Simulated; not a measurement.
Reactions of CH$_{6}$S$_{2}$Si, SMILES `CSS[SiH3]`.

Computed with an electronic-structure code on PBE0-D4/def2-TZVP structures; ΔE is electronic, products minus reactants. CCSD(T)/CBS is the MP2 limit (def2-TZVPP, def2-QZVPP) plus CCSD(T) − MP2 in def2-TZVPP, frozen cores. This one scheme is used for every species. Functionals use def2-TZVPP. def2 core potentials past Kr. For Br, Cd outer-core shells are correlated without core-valence functions, which leaves a few kJ/mol of doubt a bond. Scalar relativity is left out up to krypton. One conformer a species, not always the lowest.

```csv
reaction,PBE0-D4 (kJ/mol),ωB97M-V (kJ/mol),PBE-D4 (kJ/mol),CCSD(T)/CBS(def2) (kJ/mol)
`CSS[SiH3]` + `CCOBF` → `FBOC[SiH3]` + `CSSC`,87,85,82,87
`CSS[SiH3]` + `NBF` → `CNBF` + `[SiH3]SS`,39,38,40,40
`CSS[SiH3]` + `OC(F)F` → `FC(F)O[SiH3]` + `CSS`,-10,-22,-7,-21
`CSS[SiH3]` + `N=C1OCO1` → `N=C1OC([SiH3])O1` + `CSS`,83,78,78,80
`CSS[SiH3]` → `[SiH3]SCS`,30,27,32,27
`CSS[SiH3]` + `[OH][Cd][Br]` → `[SiH3][O][Cd][Br]` + `CSS`,-38,-49,-29,-47
`CSS[SiH3]` → `CS[SiH2]S`,-90,-91,-84,-91
`CSS[SiH3]` + `[OH][AlH][CH2]F` → `C[O][AlH][CH2]F` + `[SiH3]SS`,65,62,65,67
```

Largest T1 diagnostic: 0.015, for `N=C1OC([SiH3])O1`.

Wall-clock times of runs on species here (4 to 11 atoms): PBE-D4/def2-TZVPP single point (18 runs), 0.45 to 8 s each; PBE0-D4/def2-TZVP vibrational analysis (15 runs), 11 s to 9.3 min each. They ran on 2 to 4 threads of various AMD EPYC, Arm Neoverse and Intel Xeon processors (where recorded). Some hosts were shared with other jobs. The program was a development build.
